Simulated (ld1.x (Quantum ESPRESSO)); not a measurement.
## Ac: PAW pseudisation with PBEsol, fully relativistic reference atom.

ld1.x (Quantum ESPRESSO) 7.5 input, shortened:

```
&input
   title='Ac', zed=89., rel=2, dft='PBESOL', iswitch=3,
   config='[Rn] 5f0 6d1 7s1.75 7p0', rel_dist='average'
 /
 &inputp
   pseudotype=3, lpaw=.true., tm=.true., lloc=-1, rcloc=1.75,
   nlcc=.true., new_core_ps=.true.,
   which_augfun='PSQ', rmatch_augfun_nc=.true.
 /
8
7S  1  0   1.75   0.00  3.65  3.90  0.0
7S  1  0   0.00  -0.05  3.65  3.90  0.0
7P  2  1   0.00   0.00  3.90  4.40  0.0
7P  2  1   0.00   0.85  3.90  4.40  0.0
6D  3  2   1.00   0.00  2.40  3.05  0.0
6D  3  2   0.00   0.65  2.40  3.05  0.0
5F  4  3   0.00   0.00  1.55  1.85  0.0
5F  4  3   0.00   1.20  1.55  1.85  0.0
 &test
   configts(1)='5f0 6d1 7s1.75 7p0'
 /
```

Open shells are filled in proportion to 2j + 1 (rel_dist='average').

All-electron outer shells of the reference configuration (PBEsol, scalar-relativistic, ld1.x):

| shell | level (eV) | outermost node (bohr) | outermost maximum (bohr) |
| --- | --- | --- | --- |
| 6s | -42.00 | 0.83 | 1.45 |
| 6p | -21.49 | 0.95 | 1.75 |
| 7s | -5.11 | 1.90 | 3.71 |
| 6d | -3.50 | 1.17 | 2.65 |
| 7p | -2.10 | 2.39 | 5.01 |
| 5f | -1.31 | 0.47 | 1.27 |

Q: Does this generation succeed?

A: No. ld1.x (Quantum ESPRESSO) 7.5 stopped with "new_paw_hamiltonian: negative rho": the spherical valence density built from the smooth waves and the augmentation charge turned negative at some radius.

Timing: the run behind this lasted 0.28 s of wall time on one thread (processor not recorded).
